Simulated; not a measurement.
```yaml
crystal:
  periodic: [false, false, false]
  atoms:
    - {symbol: Hf, position_ang: [-0.684871, 0.119758, -0.763655]}
    - {symbol: C, position_ang: [0.697451, -0.148327, 1.471614]}
    - {symbol: C, position_ang: [2.157543, -0.431776, 1.532221]}
    - {symbol: C, position_ang: [2.643119, -0.572932, 2.997088]}
    - {symbol: C, position_ang: [-0.368391, -1.133317, 1.456422]}
    - {symbol: C, position_ang: [-1.593359, -0.451662, 1.590333]}
    - {symbol: C, position_ang: [-1.312778, 0.986923, 1.647411]}
    - {symbol: C, position_ang: [0.071331, 1.163387, 1.560333]}
    - {symbol: H, position_ang: [2.381319, -1.369264, 0.981499]}
    - {symbol: H, position_ang: [2.717039, 0.392196, 1.042232]}
    - {symbol: H, position_ang: [2.126796, -1.406350, 3.512407]}
    - {symbol: H, position_ang: [2.461234, 0.356301, 3.571827]}
    - {symbol: H, position_ang: [3.731091, -0.779574, 3.006048]}
    - {symbol: H, position_ang: [-0.226540, -2.221252, 1.415739]}
    - {symbol: H, position_ang: [-2.590862, -0.907531, 1.662972]}
    - {symbol: H, position_ang: [-2.070021, 1.773817, 1.758534]}
    - {symbol: H, position_ang: [0.613700, 2.117650, 1.581353]}
    - {symbol: O, position_ang: [0.959297, 0.928898, -1.408321]}
    - {symbol: C, position_ang: [2.123938, 1.425195, -1.997746]}
    - {symbol: H, position_ang: [2.350429, 0.878879, -2.940852]}
    - {symbol: H, position_ang: [2.992507, 1.275511, -1.312667]}
    - {symbol: H, position_ang: [2.031193, 2.511073, -2.215388]}
    - {symbol: O, position_ang: [-2.239329, 1.192095, -1.233340]}
    - {symbol: C, position_ang: [-3.311474, 1.893357, -1.794397]}
    - {symbol: H, position_ang: [-3.922577, 1.230524, -2.444288]}
    - {symbol: H, position_ang: [-2.949448, 2.764416, -2.382001]}
    - {symbol: H, position_ang: [-3.971559, 2.281588, -0.984907]}
    - {symbol: O, position_ang: [-0.862249, -1.562599, -1.657980]}
    - {symbol: C, position_ang: [-0.966372, -2.817025, -2.283652]}
    - {symbol: H, position_ang: [-0.092543, -2.993621, -2.946128]}
    - {symbol: H, position_ang: [-1.891073, -2.866996, -2.896795]}
    - {symbol: H, position_ang: [-1.004549, -3.629332, -1.525937]}
basis:
  gaussian: {orbitals: def2-TZVP, initial_orbitals: start.molden}
total_charge: 1
magnetization: {spin_polarized: true, initial_magnetization: 1}
hamiltonian: {xc: pbe0, dispersion: d4}
scf: {omitted_lower_state_checks: [starts]}
output: {orbitals: {seedname: orbitals}}
```

The file start.molden holds the orbitals of an earlier run on this structure, at another level or in another basis.

```sh
$ dft run in.yaml --threads 4 --pin off --events-out ev --progress --plain --max-ram 6963MiB
```

(1) Does this run fit into the memory that it is given?

Answers

(1) No. It has 551 basis functions, and the program plans for 10 GiB where 7 GiB are given.

Time and hardware: the PBE0-D4/def2-TZVP single point behind this (32 atoms in its input) lasted 15 s of wall time on 4 threads of Intel Xeon at 2.8 GHz. The host was shared, so the time is rough. The program was a development build.
